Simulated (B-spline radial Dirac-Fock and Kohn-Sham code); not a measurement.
Core and valence levels of Pu⁵¹⁺

System: the Pu⁵¹⁺ ion, configuration [Kr] 4d7; nuclear rms radius 5.8948 fm (A = 244).

The computed values come from a B-spline atomic structure program: relaxed Dirac-Fock hole states (ΔSCF) with Breit and QED corrections and a finite nucleus. Correlation and solid-state effects are left out. Energies are counted from the vacuum level. Not every subshell is listed.

All terms are in eV, carry their sign (relaxation lowers the binding energy) and add up to the binding energy; ⟨r⟩ is the mean radius of the orbital in the initial state.

| subshell | −ε (Koopmans) | relaxation | Gaunt | retardation | QED | binding energy | ⟨r⟩ (bohr) |
| --- | --- | --- | --- | --- | --- | --- | --- |
| K (1s) | 125266.7 | -72.77 | -575.52 | 56.12 | -276.74 | 124397.8 | 0.013 |
| L1 (2s) | 25870.0 | -31.02 | -72.43 | 5.83 | -46.46 | 25725.9 | 0.055 |
| L2 (2p1/2) | 25030.5 | -36.77 | -120.39 | 11.39 | -4.14 | ? | 0.044 |
| L3 (2p3/2) | 20763.4 | -30.55 | -76.18 | 18.18 | -6.19 | 20668.6 | 0.055 |
| M1 (3s) | 8518.8 | -8.95 | -15.72 | 1.34 | -11.16 | 8484.3 | 0.141 |
| M2 (3p1/2) | 8143.2 | -10.12 | -25.38 | 2.02 | -1.35 | 8108.4 | 0.132 |
| M3 (3p3/2) | 7122.2 | -8.13 | -15.96 | 3.93 | -1.75 | 7100.3 | 0.150 |
| M5 (3d5/2) | 6338.5 | -9.90 | -8.34 | 1.20 | 0.23 | 6321.7 | 0.135 |
| N1 (4s) | 3825.7 | -1.52 | -5.03 | 0.52 | -3.52 | 3816.2 | 0.289 |
| N2 (4p1/2) | 3651.0 | -1.67 | -7.85 | 0.70 | -0.41 | 3641.8 | 0.284 |
| N3 (4p3/2) | 3325.6 | -1.32 | -4.92 | 1.33 | -0.56 | 3320.1 | 0.311 |
| N4,5 (4d) | 3025.6 | -1.44 | -2.82 | 0.47 | 0.12 | 3021.9 | 0.307 |

Question: Which binding energy belongs in the row of L2 (2p1/2)?

Answer: 24880.6 eV, the sum of the terms in that row (to rounding).

For the deepest level, K (1s), the Breit terms make up -0.418 % of the binding energy, QED -0.222 % and orbital relaxation -0.058 %.

Spin-orbit splittings: 2p 4212.0 eV, 3p 1008.1 eV, 4p 321.7 eV.

Going to the tabulated ground configuration of the next ion removes an electron from N4,5 (4d), computed at 3021.9 eV. NIST lists 2997 ± 4 eV as the ionisation energy of this species (theoretical), -24.91 eV from the computed value. Where a p, d or f shell is open in either ion the computed value averages over both j values and all terms, while the table refers to the lowest levels; that difference holds spin-orbit splitting (largest in heavy or highly charged ions), term energies where several electrons share open shells, and correlation, and it can reach 10 % or more.
